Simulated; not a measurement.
Species: Ge3+. Configuration: [Ar] 3d10 4s1 (the NIST ground configuration). All-electron calculation, non-relativistic Kohn-Sham, exchange-only LDA, spin-polarised, spherical densities, point nucleus; open shells are filled with parallel spins first. Program: a radial shooting solver on a logarithmic mesh with Libxc functionals.

Normalised radial functions P(r) = r R(r), r in bohr:

```
   r/bohr * 3d down, o 4s up (the largest magnitude, 1.16, reaches the edge; | marks zero, & curves that meet)
 0.006818                             * o
 0.007749                             * o
 0.008878                             * o
  0.01017                             * o
  0.01156                             *  o
  0.01324                             *  o
  0.01517                             *  o
  0.01725                             *  o
  0.01976                             *  o
  0.02264                             *  o
  0.02573                             *  o
  0.02948                             *  o
  0.03377                             *  o
  0.03838                             *  o
  0.04397                             |*o
  0.05038                             |&
  0.05726                             |&
   0.0656                             o *
  0.07516                           o | *
  0.08542                          o  |  *
  0.09787                         o   |   *
   0.1121                        o    |    *
   0.1285                       o     |     *
    0.146                       o     |       *
   0.1673                        o    |         *
   0.1916                         o   |            *
   0.2178                          o  |              *
   0.2495                             o                 *
   0.2859                             | o                  *
   0.3249                             |    o                 *
   0.3723                             |      o                 *
   0.4265                             |        o                *
   0.4847                             |        o                 *
   0.5554                             |       o                  *
   0.6363                             |     o                   *
   0.7231                             | o                     *
   0.8285                           o |                    *
   0.9492                      o      |                  *
    1.079                 o           |               *
    1.236             o               |           *
    1.416           o                 |         *
    1.609          o                  |      *
    1.844          o                  |    *
    2.112            o                |  *
     2.42               o             | *
    2.751                   o         |*
    3.151                      o      *
    3.611                         o   *
    4.104                           o *
    4.701                            o*
    5.386                             &
    6.122                             &
    7.014                             &
```

3d down: eigenvalue -62.006 eV, 0 radial nodes, <r> = 0.720 bohr, 90 % of the charge inside 1.21 bohr. 4s up: eigenvalue -39.894 eV, 3 radial nodes at r = 0.0623, 0.254, 0.779 bohr, <r> = 1.88 bohr, 90 % of the charge inside 2.74 bohr.

Timing: the calculation behind this needed 5.9 s on one thread (processor not recorded).
